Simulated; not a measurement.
Reactions of `CC(F)C(=N)O`.

Computed with an electronic-structure code on PBE0-D4/def2-TZVP structures; ΔE is electronic, products minus reactants. CCSD(T)/CBS is the MP2 limit (def2-TZVPP, def2-QZVPP) plus CCSD(T) − MP2 in def2-TZVPP, frozen cores. This one scheme is used for every species, atoms too. DFT in def2-TZVPP. No spin–orbit coupling; open shells (•) take unrestricted orbitals. Spin–orbit coupling would lower the free atoms: a little for C, F, O. Bonds to Br are less sure, by a few kJ/mol each and by 10 to 20 or more in all where they break to atoms, as the def2 sets lack core-valence functions. Scalar relativity is left out up to krypton. Each species was taken in one conformer, which may not be the lowest.

```json
{"reaction": "`CC(F)C(=N)O` + H–F → `CC(F)F` + `N=CO`", "PBE0-D4 (kJ/mol)": "9"}
{"reaction": "`CC(F)C(=N)O` → `CN1COC1F`", "PBE0-D4 (kJ/mol)": "108"}
{"reaction": "`CC(F)C(=N)O` → `CC(F)OC=N`", "PBE0-D4 (kJ/mol)": "21"}
{"reaction": "`CC(F)C(=N)O` + H₂ → `CCF` + `N=CO`", "PBE0-D4 (kJ/mol)": "-44"}
{"reaction": "`CC(F)C(=N)O` → `[CH]F` + `CC(=N)O`", "PBE0-D4 (kJ/mol)": "389"}
{"reaction": "`CC(F)C(=N)O` + HBr → `N=C(O)Br` + `CCF`", "PBE0-D4 (kJ/mol)": "49"}
{"reaction": "`CC(F)C(=N)O` → `CC(O)(F)C=N`", "PBE0-D4 (kJ/mol)": "28"}
{"reaction": "`CC(F)C(=N)O` + H₂ → `CC(F)C=N` + H₂O", "PBE0-D4 (kJ/mol)": "-28"}
{"reaction": "`CC(F)C(=N)O` → `CC(N)(F)C=O`", "PBE0-D4 (kJ/mol)": "16"}
{"reaction": "`CC(F)C(=N)O` → 3 C• + F• + 6 H• + N• + O•", "PBE0-D4 (kJ/mol)": "4879"}
```

Task: Give the CCSD(T)/CBS values in the same order. (Estimate.)

Result: the program gave: 18, 119, 20, -43, 366, 54, 20, -40, 13, 4841 kJ/mol.

Largest T1 diagnostic: 0.018, for `[CH]F`.

Wall times of runs on species here (2 to 12 atoms): PBE0-D4/def2-TZVPP single point (16 runs), 0.05 to 3.2 s each on 2 to 4 threads; PBE0-D4/def2-TZVP vibrational analysis (10 runs), 0.15 to 94 s each on 2 threads; PBE0-D4/def2-TZVP relaxation (16 runs), 0.15 to 54 s each on 2 to 4 threads; CCSD(T)/def2-TZVPP single point (16 runs), 0.1 s to 5.6 min each on 2 to 4 threads. They ran on various AMD EPYC, Arm Neoverse and Intel Xeon processors (where recorded). Some hosts were shared with other jobs. The program was a development build.
